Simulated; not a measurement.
Reactions of C$_{2}$H$_{5}$ClSi$_{2}$ (`[SiH3]C#C[SiH2]Cl`).

Computed with an electronic-structure code on PBE0-D4/def2-TZVP structures; ΔE is electronic, products minus reactants. CCSD(T)/CBS is the MP2 limit (def2-TZVPP, def2-QZVPP) plus CCSD(T) − MP2 in def2-TZVPP, frozen cores. This one scheme is used for every species. Functionals use def2-TZVPP. B3LYP here is the variant with VWN-RPA as its local correlation; programs differ in this. For Ge outer-core shells are correlated without core-valence functions, which leaves a few kJ/mol of doubt a bond. Scalar relativity is left out up to krypton. One conformer a species, not always the lowest.

```csv
reaction,MP2/CBS(def2) (eV),CCSD/CBS(def2) (eV),PBE-D4 (eV),B3LYP-D4 (eV),CCSD(T)/CBS(def2) (eV)
`[SiH3]C#C[SiH2]Cl` + `BN[SiH2]C` → `BN[SiH2][SiH3]` + `CC#C[SiH2]Cl`,0.69,0.61,0.38,0.53,0.61
`[SiH3]C#C[SiH2]Cl` + `[F][Ge][N]([SiH3])[SiH3]` → `F[SiH2]C#C[SiH2]Cl` + `[SiH3][N]([SiH3])[GeH]`,0.01,-0.03,0.14,0.07,0.00
`[SiH3]C#C[SiH2]Cl` + `NBO` → `NBO[SiH2]Cl` + `C#C[SiH3]`,-0.69,-0.73,-0.57,-0.70,-0.71
`[SiH3]C#C[SiH2]Cl` + `OC[SiH2]O` → `OC[SiH2]Cl` + `O[SiH2]C#C[SiH3]`,-0.09,-0.10,-0.10,-0.10,-0.10
`[SiH3]C#C[SiH2]Cl` + `N#C[SiH](F)F` → `N#C[SiH2]Cl` + `F[SiH](F)C#C[SiH3]`,-0.05,-0.06,-0.06,-0.07,-0.06
`[SiH3]C#C[SiH2]Cl` + `CCBO` → `OBC[SiH3]` + `CC#C[SiH2]Cl`,-0.16,-0.13,-0.24,-0.18,-0.13
`[SiH3]C#C[SiH2]Cl` + CH₃OH → `COC#C[SiH3]` + `[SiH3]Cl`,1.23,1.18,0.95,1.01,1.18
`[SiH3]C#C[SiH2]Cl` + `BCCN` → `BCC[SiH2]Cl` + `NC#C[SiH3]`,0.15,0.17,-0.05,0.04,0.17
`[SiH3]C#C[SiH2]Cl` + H₂O → `OC#C[SiH3]` + `[SiH3]Cl`,1.48,1.38,1.12,1.21,1.40
`[SiH3]C#C[SiH2]Cl` + `OC1=CCO1` → `O[SiH2]C#C[SiH3]` + `ClC1=CCO1`,0.13,0.19,0.23,0.20,0.16
```

Largest T1 diagnostic: 0.014, for `[F][Ge][N]([SiH3])[SiH3]`.

Wall times of runs on species here (3 to 13 atoms): PBE-D4/def2-TZVPP single point (28 runs), 0.25 to 15 s each; B3LYP-D4/def2-TZVPP single point (28 runs), 0.25 to 27 s each; PBE0-D4/def2-TZVP relaxation (28 runs), 0.8 s to 2.3 min each; PBE0-D4/def2-TZVP vibrational analysis (27 runs), 0.8 s to 8.7 min each. They ran on 2 to 8 threads of various AMD EPYC, Arm Neoverse and Intel Xeon processors (where recorded). Some hosts were shared, so the times are rough. The program was a development build.
